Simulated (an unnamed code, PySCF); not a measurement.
System: CH$_{3}$BO, charge -1, multiplicity 2. 
Coordinates optimised at B3LYP-D3(BJ)/def2-TZVP (unnamed code):
```
B
H 1 1.2252
H 1 1.2252 2 108.63
H 1 1.2307 2 111.60 3 -123.46
C 1 1.6183 2 107.15 3 115.44
O 5 1.1980 1 133.89 2 121.79
```
Charge -1, spin multiplicity 2.

Total electronic energies in hartree. Valence correlation only, unless marked. UHF or UKS for open shells. Spin-orbit coupling is left out. No relativistic terms. Basis-set limits of correlation are two-point, X^-3; Hartree-Fock from the larger set. [CCSD(T)-MP2]/basis is that difference in the basis named.

| level | program | energy (Eh) |
|---|---|---|
| HF/STO-3G | unnamed code | -137.19688 |
| PBE-D3(BJ)/def2-TZVPD | unnamed code + dftd3 | -139.85709 |
| revPBE/def2-TZVPD | unnamed code | -139.99071 |
| PBE0/6-31G* | unnamed code | [?] |
| PBE0/def2-TZVPD | unnamed code | -139.85758 |
| MN15-D3(BJ)/def2-TZVPD | PySCF + dftd3 | [?] |
| HSE06-D4/def2-TZVPD | unnamed code + dftd4 | -139.85216 |
| CAM-B3LYP-D3(BJ)/def2-TZVPD | unnamed code + dftd3 | -139.96662 |
| B2GP-PLYP-D3(BJ)/def2-TZVPD | unnamed code + dftd3 | [?] |
| B2PLYP-D3(BJ)/def2-TZVPD | unnamed code + dftd3 | -139.91424 |
| MP2/6-31G | unnamed code | -139.31719 |
| MP2/aug-cc-pVDZ | unnamed code | -139.57609 |
| SCS-MP2/cc-pwCVTZ | unnamed code | -139.68722 |
| CCSD(T) with core electrons/cc-pwCVTZ | unnamed code | -139.88166 |
| RI-MP2/CBS(aug-cc-pVTZ,aug-cc-pVQZ)+[CCSD(T)-MP2]/aug-cc-pVDZ | unnamed code | -139.8053 |

Question: Complete the blanks.

Answer: 
- PBE0/6-31G*, energy (Eh): -139.78282
- MN15-D3(BJ)/def2-TZVPD, energy (Eh): -139.86884
- B2GP-PLYP-D3(BJ)/def2-TZVPD, energy (Eh): -139.88297
